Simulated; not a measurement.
Values are calculated unless marked as measured or tabulated.
Th62+, 28 electrons, occupied as [Ar] 3d10.

Level of theory: non-relativistic Kohn-Sham, TPSS, spin-polarised, spherical densities, point nucleus; meta-GGA in the generalised Kohn-Sham scheme; relativity is left out, which matters for an element this heavy (a radial shooting solver on a logarithmic mesh with Libxc functionals).

Energy parts (Ry):
part                       energy
total                 -42179.6366
kinetic                42176.3797
electron-nucleus      -90354.9678
Hartree                 6548.3082
exchange-correlation    -549.3567

Orbitals (lengths in bohr, moments of r in powers of bohr):
orbital	occ.	eigenvalue (Ry)	<1/r>	<r^2>	<r^4>
1s	2	-7335.784	89.47	0.0003769	3.576e-07
2s	2	-1490.044	21.25	0.005767	0.00005546
2p	6	-1450.603	21.28	0.004235	0.00003438
3s	2	-559.9081	8.580	0.03318	0.001604
3p	6	-541.5843	8.532	0.03016	0.001378
3d	10	-508.4809	8.449	0.02266	0.0008594
4s	0	-290.4708	4.499	0.1177	0.01892
4p	0	-282.3040	4.458	0.1142	0.01810

The highest occupied level is 3d at -6918.2 eV. The electron density at the nucleus is 5.23e+05 e/bohr^3.

Run time: the run behind this took 0.12 s on one thread (processor not recorded).
